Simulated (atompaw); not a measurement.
# Dy: PAW (atompaw) pseudisation with PBE, scalar-relativistic reference atom.

atompaw 4.2.0.5 input, output lines left out:

```
Dy 66
GGA-PBE scalarrelativistic loggrid 2001 logderivrange -6 5 276
6 6 5 4 0 0
6 0 1
6 1 0
5 2 0
4 3 10
0 0 0
c
c
c
c
v
v
c
c
c
v
v
c
c
v
v
3
3.00 2.65 2.05 2.85
n
n
y
2.95
n
y
0.65
n
custom polynom2 7 10 vanderbiltortho sinc
4 0.5 ultrasoft
1.85
1.95
2.05
3.00
3.00
3.00
1.35
1.35
```

All-electron outer shells of the reference configuration (PBE, scalar-relativistic, ld1.x):

| shell | level (eV) | outermost node (bohr) | outermost maximum (bohr) |
| --- | --- | --- | --- |
| 4p | -298.01 | 0.28 | 0.51 |
| 4d | -159.43 | 0.26 | 0.53 |
| 5s | -55.41 | 0.63 | 1.16 |
| 5p | -31.83 | 0.67 | 1.33 |
| 4f | -9.54 | – | 0.54 |
| 6s | -8.85 | 1.57 | 3.23 |
| 5d | -6.86 | 0.76 | 2.01 |
| 6p | -5.43 | 1.89 | 4.20 |

**Question.** Does the generator finish with these settings?

**Answer.** Yes, a potential is produced.

**Question.** What does a ghost test show?

**Answer.** No extra level below or beside the all-electron valence levels (s, p, d, f tested). The logarithmic derivative shows an extra or strongly shifted pseudo pole above the reference energy (p near 1.36 Ry).

**Question.** Is the overlap operator S = 1 + Σ q|β⟩⟨β| positive definite (Bessel basis up to 400 Ry)?

**Answer.** Yes: its lowest eigenvalue is 0.26 (s channel).

Timing: the atompaw run behind this took 10 s of wall time on one thread (processor not recorded).
